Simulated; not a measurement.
Program: an electronic-structure code.

The input (input.yaml):

```yaml
crystal:
  periodic: [false, false, false]
  atoms:
    - { symbol: Ga, position_ang: [0.065707, -0.234712, 0.096721] }
    - { symbol: Cl, position_ang: [-0.20124, 0.162827, 2.192456] }
    - { symbol: O, position_ang: [1.728786, -0.296963, -0.556614] }
    - { symbol: H, position_ang: [1.7063, -0.486106, -1.514301] }
    - { symbol: O, position_ang: [-1.332853, -0.502244, -0.995722] }
    - { symbol: H, position_ang: [-2.1765, -0.441402, -0.508939] }
basis:
  gaussian: { orbitals: def2-SVP }
hamiltonian:
  xc: pbe
md:
  timestep: 0.5
  n_steps: 25
  ensemble: nvt_nose_hoover
  temperature: 300.0
  initial_velocities: maxwell_boltzmann
  seed: 499847
  nose_hoover: { tau: 3.0, chain_length: 1 }
  dt: 0.5
```

Run as:

```bash
$ dft run input.yaml --threads 1 --pin off --max-ram 2048MiB --backend cpu --events-out ev --progress --plain --runs-dir out
```

Task: Does this input run?

Result: The input was rejected before any iteration.

```
Error: YAML parse error: error: line 22 column 3: unknown field `dt`, expected one of timestep, n_steps, ensemble, temperature, temperature_schedule, friction, pressure, stress_2d, fix_cell, beads, quantum_up_to, nose_hoover, initial_velocities, initial_site_velocities, seed, constraints, density_extrapolation, masses
  --> <input>:22:3
   |
20 |   seed: 499847
21 |   nose_hoover: { tau: 3.0, chain_length: 1 }
22 |   dt: 0.5
   |   ^ unknown field `dt`, expected one of timestep, n_steps, ensemble, temperature, temperature_schedule, friction, pressure, stress_2d, fix_cell, beads, quantum_up_to, nose_hoover, initial_velocities, initial_site_velocities, seed, constraints, density_extrapolation, masses
```

Cost: the PBE/def2-SVP dynamics run behind this (6 atoms in its input) lasted 0.02 s of wall time on one thread of Intel Xeon 6975P-C (Granite Rapids). The host was shared, and the program was a development build.
